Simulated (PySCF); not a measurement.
Predicted microwave data (PySCF 2.14.0, PBE0-D3(BJ)/def2-SVP geometry optimisation, gas phase) for one isomer of C9H10O2:

```
Rotational constants : A = 1552, B = 893.7, C = 571.2 MHz
Dipole components    : |μa| = 0.96 D, |μb| = 1.37 D, |μc| = 0.00 D
Inertial defect      : -6.33 u·Å²
κ                    : -0.34
```

Question: Which candidate fits, each taken in the one conformer that was computed?
A. `[CH3:1][O:2][C:3](=[O:4])[c:5]1[cH:6][cH:7][c:8]([CH3:9])[cH:10][cH:11]1` with C1–O2–C3–O4 0°, O2–C3–C5–C6 -178°
B. `[CH3:1][O:2][CH2:3][c:4]1[cH:5][cH:6][cH:7][cH:8][c:9]1[CH:10]=[O:11]` with C1–O2–C3–C4 180°, O2–C3–C4–C5 0°, C8–C9–C10–O11 180°
C. `[CH3:1][O:2][C:3](=[O:4])[c:5]1[cH:6][cH:7][cH:8][cH:9][c:10]1[CH3:11]` with C1–O2–C3–O4 0°, O2–C3–C5–C6 -2°
D. `[CH3:1][CH2:2][c:3]1[cH:4][cH:5][c:6]([C:7](=[O:8])[OH:9])[cH:10][cH:11]1` with C1–C2–C3–C4 -88°, C5–C6–C7–O8 -1°, C6–C7–O9–H 180°
E. `[CH3:1][CH2:2][O:3][C:4](=[O:5])[c:6]1[cH:7][cH:8][cH:9][cH:10][cH:11]1` with C1–C2–O3–C4 84°, C2–O3–C4–O5 1°, O3–C4–C6–C7 180°
F. `[CH3:1][CH2:2][c:3]1[cH:4][cH:5][cH:6][c:7]([C:8](=[O:9])[OH:10])[cH:11]1` with C1–C2–C3–C4 90°, C6–C7–C8–O9 179°, C7–C8–O10–H 180° (3-ethylbenzoic acid)

Answer: B. It is COCc1ccccc1C=O, an asymmetric top, point group Cs. The candidates at the same level (rigid rotor, commonest isotopes):

| SMILES | A (MHz) | B (MHz) | C (MHz) | μa (D) | μb (D) | μc (D) | Δ (u·Å²) | point group | rotor |
| --- | --- | --- | --- | --- | --- | --- | --- | --- | --- |
| CCOC(=O)c1ccccc1 | 2989 | 610.8 | 532.1 | 0.31 | 1.75 | 0.12 | -46.81 | C1 | near-prolate asymmetric top |
| COC(=O)c1ccc(C)cc1 | 3430 | 579.8 | 499.1 | 1.20 | 1.78 | 0.03 | -6.44 | – | near-prolate asymmetric top |
| COC(=O)c1ccccc1C | 2061 | 835.0 | 598.7 | 0.29 | 1.35 | 0.03 | -6.34 | – | asymmetric top |
| CCc1cccc(C(=O)O)c1 | 2027 | 701.6 | 546.1 | 0.82 | 1.51 | 0.23 | -44.24 | C1 | asymmetric top |
| COCc1ccccc1C=O | 1552 | 893.7 | 571.2 | 0.96 | 1.37 | 0.00 | -6.33 | Cs | asymmetric top |
| CCc1ccc(C(=O)O)cc1 | 3218 | 557.9 | 498.6 | 1.79 | 1.41 | 0.05 | -49.30 | – | near-prolate asymmetric top |

`CCc1cccc(C(=O)O)c1` has A 31 % too high; `COC(=O)c1ccc(C)cc1` has A 121 % too high; `COC(=O)c1ccccc1C` has A 33 % too high; `CCOC(=O)c1ccccc1` has A 93 % too high; `CCc1ccc(C(=O)O)cc1` has A 107 % too high. In the right answer the mirror of this Cs structure is the ab plane, so μc vanishes by symmetry (the 0.01 D computed is a residue). No structure here is proved a minimum.

Cost: 6 timed runs behind this (PBE0-D3(BJ)/def2-SVP geometry optimisation; inputs of 21 atoms) took 1.7 to 10 min of wall time each (median 4.1 min), on 1 to 2 threads of various Arm Neoverse and Intel Xeon processors (where recorded). Some hosts were shared, so the times are rough.
